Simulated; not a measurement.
The numbers below are computed, except where a source is named.
All-electron atom: Pu XXVII in [Xe] 4f14.

Level of theory: scalar-relativistic Kohn-Sham, exchange-only LDA, spin-polarised, spherical densities, point nucleus (a radial shooting solver on a logarithmic mesh with Libxc functionals).

Energy parts (hartree):
total: -29283.5686
kinetic: 34867.6964
electron-nucleus: -72828.7022
Hartree: 9118.6649
exchange: -441.2276

Orbitals (lengths in bohr, moments of r in powers of bohr; r(max) is where P^2 peaks; r(90%) holds 90 % of the orbital's charge):
orbital  occ.  eigenvalue (hartree)    r(max)       <r^4>      <r>  r(90%)
1s          2             -4520.117  0.007802   1.740e-07  0.01321  0.0245
2s          2             -872.3347   0.04669  0.00002358  0.05544  0.0867
2p          6             -723.1566   0.04017  0.00002199  0.05200  0.0851
3s          2             -239.8335    0.1323   0.0008290   0.1430   0.210
3p          6             -198.6528    0.1357    0.001005   0.1478   0.221
3d         10             -164.3137    0.1109   0.0007759   0.1345   0.208
4s          2             -79.28638    0.2935     0.01627   0.3078   0.440
4p          6             -65.76158    0.3146     0.02261   0.3319   0.478
4d         10             -52.65968    0.3167     0.02750   0.3423   0.505
4f         14             -38.97007    0.2721     0.02828   0.3327   0.511
5s          2             -34.55206    0.5916      0.2269   0.6056   0.846
5p          6             -29.83203    0.6478      0.3270   0.6621   0.927

The highest occupied level is 5p at -811.77 eV. For comparison, the ionisation energy in NIST's Atomic Spectra Database is 820 eV (theoretical). In exact Kohn-Sham theory the highest level is minus the ionisation energy; the functional's error, spin-orbit coupling or QED terms that a run lacks, the filling of open shells and the uncertainty of a tabulated value can all part the two.

Beside tabulated values, note that scalar-relativistic runs lack spin-orbit coupling.

The run behind this took 0.31 s (wall time) on one thread (processor not recorded).
